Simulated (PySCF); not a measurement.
An unknown shows these calculated signals:

¹H NMR (400 MHz, computed): δ 4.34 (s, 3H), 4.30 (s, 3H), 2.68 (q, 2H), 1.24 (t, 3H).

¹³C{¹H} NMR (computed): δ 173.8 (C), 165.8 (C), 163.4 (C), 33.1 (CH2), 15.6 (CH3).

Computed data (PySCF): geometry from PBE0-D3(BJ)/def2-SVP, B97-2/pcSseg-1 with gauge-including orbitals. Isolated molecule, non-relativistic, single conformer, rapidly exchanging positions averaged.

Scale: ¹H (σ = 31.38 ppm) and ¹³C (σ = 183.69 ppm) against TMS (reference shieldings calculated alike).

Q: Which of these does the molecule contain: a non-aromatic C=C double bond, a CH3CH2 unit, a Si–H bond, an OH group, a methoxy group, an amide?

A: 
- A non-aromatic C=C double bond: yes.
- A CH3CH2 unit: yes (δC 15.6, 33.1; δH 1.24 (t), 2.68 (q)).
- A Si–H bond: yes (δH 4.34 (s)).
- An OH group: no.
- A methoxy group: no.
- An amide: no.

The data belong to SMILES CCC(C(=O)Cl)=C([SiH3])[SiH3], C₅H₁₁ClOSi₂; they needn't prove each group on their own.

Carbon signals by region: 3 in the far downfield region (above 160 ppm), 2 below 50 ppm. Above 160 ppm: 173.8, carbonyl carbon, 165.8, α carbon of a C=C–C=O unit, 163.4, β carbon of a C=C–C=O unit.

Carbons that carry Cl, above all several Cl atoms, come out too deshielded, partly because spin–orbit coupling is missing. Shifts are as computed. Against solution values, carbons near 30 ppm lie about +1 ppm off and those near 130 ppm about +2 ppm. Of 1211 compounds with measured shifts, 218 miss one by over three times the rms of a fit or turn the order of signals round; such compounds aren't used in these exercises. Multiplicities follow the n + 1 count of equivalent neighbours, as no J values were calculated; m marks all less simple cases, F and P coupling included.

The B97-2/pcSseg-1 NMR shielding run behind this (20 atoms in its input) took 83 s of wall time on one thread (processor not recorded).
